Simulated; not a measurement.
H2BO, SMILES `[BH-]O` (lower singlet) (charge -1, multiplicity 1). This singlet lies 0.85 eV below the relaxed triplet at the level frozen-core fic-MRCISD+Q@CASSCF(2e,2o)/aug-cc-pVTZ.

Z-matrix (Å, degrees):
```
B
O 1 1.4006
H 2 0.9718 1 113.43
H 1 1.2625 2 108.43 3 0.00
```
Charge -1, spin multiplicity 1.

The restricted HF start is unstable towards unrestricted orbitals.

Give the natural occupations of the active orbitals, the CASSCF energy and the corrected energy for frozen-core SC-NEVPT2@CASSCF(2e,2o)/aug-cc-pVTZ // PBE0-D3(BJ)/def2-TZVPD run with an electronic-structure code.


* **natural occupations**: 1.84, 0.16
* **CASSCF energy**: -100.7003 Ha
* **corrected energy**: -101.0444 Ha
